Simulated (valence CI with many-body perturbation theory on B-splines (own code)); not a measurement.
# Run record, Ac48+

Calculated by valence CI with perturbative core correlation (CI+MBPT): five valence electrons over a frozen Dirac-Fock core [Kr], radial functions for each j: 6 s, 6 p, 5 d, 5 f, 1 g, with the one-electron correlation potential Σ1 (screened to all orders), the two-electron term Σ2, the three-electron term Σ3, Breit, model QED; selected single and double excitations, second order for the rest, scaled by the run's own slope (own B-spline code, finite nucleus).

Command, and the settings that its task file holds:

```sh
python run_cv.py task.json out
```

```
atom Ac  Z=89  mass_number=227  rms_radius_fm=5.6697
core [Kr]
valence 4d5
avg = 1
basis = S
breit = 1
cap = 10000
capref = 1200
cscale = 1
de = 0.0
dress = 0
eps = 2e-08
extrap = 1
h = 0.8
hh = 1
l2 = 3
lcore = 6
maxit = 60
n2 = 5
natural = 1
nlev = 21
nno = [3, 3, 3, 3, 1]
nroot = 26
nsp = [3, 3, 2, 2, 0]
pt2 = 1
qed = 1
rpa = 1
s1 = 1
s2 = 1
s3 = 1
screen = 1
tol = 2e-05
whole = 1
```

It took 47 s on 1 thread of Arm Neoverse V1, on a shared host.

Log. The first blocks belong to the next ion, which gives the ionisation energy. Fields: 2J, parity (1 odd), roots, reference size, generating configurations, candidates as configurations/state functions, variational space P, stored matrix elements, Davidson steps; e2 is the range of second-order energies in hartree. The first line gives the box (bohr), its intervals, the orbitals and the steps of their self-consistent field. Window is the range of levels sought, series limit the energy at which the first omitted orbital would enter, core excitation an estimate of the first excitation out of the core, left out the lowest levels not solved, and shifts from estimates the range by which levels moved from their first estimate, all in cm⁻¹.

```
rmax 3.0 intervals 33 orbitals 40 references ['4d5', '4d4 4f', '4d3 4f2', '4d4 5s', '4d2 4f3'] scf 4 t 0.6
2J=0 par=0 roots 2 ref 26 generators 6 cand 3218/7270 P 579/999 nnz 0 it 0
2J=0 par=0 roots 2 ref 26 generators 11 cand 4333/10155 P 1118/2243 nnz 0 it 5
   second order: generators 11 cand 3794/8911 e2 -0.00001 -0.00000
reference levels 1532, estimated 31, window 823096 1/cm; series limit 10436388, core excitation 1740220
2J=5 par=0 roots 7 ref 183 generators 12 cand 5733/162366 P 286/3715 nnz 3.2e+06 it 5
2J=5 par=0 roots 7 ref 183 generators 13 cand 5641/161326 P 777/9998 nnz 2e+07 it 8
   second order: generators 18 cand 6848/207298 e2 -0.00092 -0.00039
2J=7 par=0 roots 6 ref 192 generators 9 cand 5713/176534 P 239/3733 nnz 3.5e+06 it 4
2J=7 par=0 roots 6 ref 192 generators 11 cand 5641/175468 P 630/10000 nnz 2.2e+07 it 5
   second order: generators 14 cand 7278/234335 e2 -0.00114 -0.00066
2J=3 par=0 roots 5 ref 141 generators 8 cand 5706/124541 P 311/3669 nnz 3.2e+06 it 5
2J=3 par=0 roots 5 ref 141 generators 9 cand 5620/123496 P 925/9979 nnz 2e+07 it 7
   second order: generators 16 cand 7022/159160 e2 -0.00042 -0.00030
2J=11 par=0 roots 3 ref 150 generators 7 cand 5471/144885 P 332/3663 nnz 3.3e+06 it 4
2J=11 par=0 roots 3 ref 150 generators 10 cand 5378/143855 P 903/10000 nnz 2e+07 it 5
   second order: generators 13 cand 5499/166095 e2 -0.00028 -0.00023
2J=9 par=0 roots 4 ref 181 generators 7 cand 5629/168832 P 261/3720 nnz 3.5e+06 it 5
2J=9 par=0 roots 4 ref 181 generators 10 cand 5561/167787 P 727/9998 nnz 2.2e+07 it 7
   second order: generators 12 cand 6133/196782 e2 -0.00052 -0.00040
2J=1 par=0 roots 3 ref 77 generators 7 cand 5499/66744 P 530/3601 nnz 2.9e+06 it 4
2J=1 par=0 roots 3 ref 77 generators 10 cand 5339/65717 P 1418/9996 nnz 1.4e+07 it 5
   second order: generators 13 cand 6425/81587 e2 -0.00008 -0.00005
2J=13 par=0 roots 1 ref 112 generators 2 cand 3022/78407 P 387/3637 nnz 3.8e+06 it 4
2J=13 par=0 roots 1 ref 112 generators 5 cand 4722/109370 P 889/8146 nnz 1.4e+07 it 5
   second order: generators 8 cand 6588/156568 e2 -0.00008 -0.00008
left out: unestimated 1197382, estimated 1126978, shifts from estimates -99 to 34
operators 1.8
```

The Davidson iterations converged. The settings are bad on purpose, so the numbers may not be properties of the ion.

The last digits are not significant, and no measured levels were compared; by estimate large intervals hold to a few tenths of a per cent, small ones and those within an open d or f shell to about a per cent. Only levels of the ground parity were solved; by the run's estimate the other parity begins above the list, which can be wrong where configurations are misplaced.

| Quantity | Value |
| --- | --- |
| Valence energy | -519.4199 hartree |
| Ionisation energy | 2641.8 eV (NIST: 2639 ± 4 eV (theoretical)) |
| Reference configurations for the orbitals | 4d5, 4d4 4f, 4d3 4f2, 4d4 5s, 4d2 4f3 |
| Radial orbitals | 40 |
| Box radius | 3.047 bohr |
| Largest variational space | 10000 |
| Lowest levels | (4d3/2^4 4d5/2) J=5/2 0, (4d3/2^3 4d5/2^2) J=5/2 [a] 332380, (4d3/2^3 4d5/2^2) J=7/2 [a] 379580, (4d3/2^3 4d5/2^2) J=3/2 [a] 386290, (4d3/2^3 4d5/2^2) J=11/2 389630, (4d3/2^3 4d5/2^2) J=9/2 409040, (4d3/2^3 4d5/2^2) J=5/2 [b] 423740, (4d3/2^3 4d5/2^2) J=1/2 439500, (4d3/2^3 4d5/2^2) J=7/2 [b] 440370, (4d3/2^3 4d5/2^2) J=3/2 [b] 512880, (4d3/2^2 4d5/2^3) J=5/2 [a] 706940, (4d3/2^2 4d5/2^3) J=7/2 [a] 743910, (4d3/2^2 4d5/2^3) J=11/2 749980, (4d3/2^2 4d5/2^3) J=9/2 [a] 755920 cm⁻¹ |

Levels are named by their leading jj configuration (3d3/2^4 stands for four electrons in 3d with j = 3/2), which in mixed levels can hold well under half, so a name can repeat and another be missing. Letters in brackets count levels of one name in rising energy.
